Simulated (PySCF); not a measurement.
Bond curve of AtC

Set-up: At x2c-TZVPPall, C x2c-TZVPPall; spin-free X2C with a Gaussian nucleus (PySCF 2.14). Energies in eV from At + C in their ground configurations at the same level. State: ²Π (doublet), unpaired electrons π ↑.

All columns are UHF. A positive dipole means At(−)C(+).

| R (Å) | E (eV) | μ (D) | Mulliken charge on At (basis-dependent) | HOMO (eV) | LUMO (eV) | Mayer bond order | ⟨S²⟩ |
| --- | --- | --- | --- | --- | --- | --- | --- |
| 1.827 | 0.588 | -2.64 | 0.36 | -8.68 | 0.88 | 1.68 | 0.77 |
| 1.912 | -0.078 | -2.29 | 0.27 | -8.92 | 0.75 | 1.59 | 0.77 |
| 1.997 | -0.466 | -1.91 | 0.19 | -9.14 | 0.63 | 1.51 | 0.77 |
| 2.060 | -0.624 | -1.61 | 0.14 | -9.27 | 0.53 | 1.45 | 0.77 |
| 2.124 | -0.696 | -1.31 | 0.09 | -9.38 | 0.44 | 1.39 | 0.77 |
| 2.188 | -0.704 | -1.01 | 0.05 | -9.46 | 0.35 | 1.34 | 0.78 |
| 2.273 | -0.645 | -0.61 | 0.01 | -9.52 | 0.23 | 1.24 | 0.81 |
| 2.379 | -0.523 | -0.14 | -0.03 | -9.52 | 0.13 | 1.03 | 0.96 |
| 2.506 | -0.393 | 0.26 | -0.04 | -9.50 | 0.10 | 0.75 | 1.17 |
| 2.676 | -0.270 | 0.52 | -0.04 | -9.49 | 0.05 | 0.48 | 1.38 |

A fit through these points gives, at Re = 2.164 Å, μ = -1.12 D and dμ/dR = 4.72 D/Å; the reduced mass is 11.35 u.

How strong is the fundamental in the double-harmonic approximation, I = 42.26·(dμ/dR)²/μred km/mol?

I = 42.26·(4.72)²/11.35 = 83.0 km/mol at UHF.

⟨S²⟩ of the unrestricted solution departs from its pure value on part of the curve, where spin states mix. These are scalar-relativistic numbers at best; spin–orbit coupling would shift them, the dissociation energy most. Hartree–Fock leaves out correlation, which carries a large part of most bond energies and some tenths to 1 eV of ionisation energies. The state is the lowest determinant that a PBE0 search found; another state may lie lower at other levels.
